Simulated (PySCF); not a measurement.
# CH$_{2}$OSi (charge 0, multiplicity 1)

The numbers are results of PySCF with PBE0-D3(BJ)/def2-TZVP, not measurements. In this run the bonds changed from the drawn structure O=C[SiH].

The HOMO comes out as -6.78 eV and the dipole moment is 1.95 D. The LUMO is -1.95 eV and the HOMO–LUMO gap is 4.83 eV. The total energy is -403.7409 Ha and the cost comes out as about 12 core-seconds (a rough figure).

Bonded distances (Å): O1–C2 1.236, O1–Si3 2.077, C2–Si3 1.862, C2–H4 1.100, Si3–H5 1.528. Bond angles (°): C2–O1–Si3 62.4, O1–C2–Si3 81.5, O1–C2–H4 120.5, Si3–C2–H4 158.0, O1–Si3–C2 36.1, O1–Si3–H5 92.1, C2–Si3–H5 89.3.
Charge 0, spin multiplicity 1.
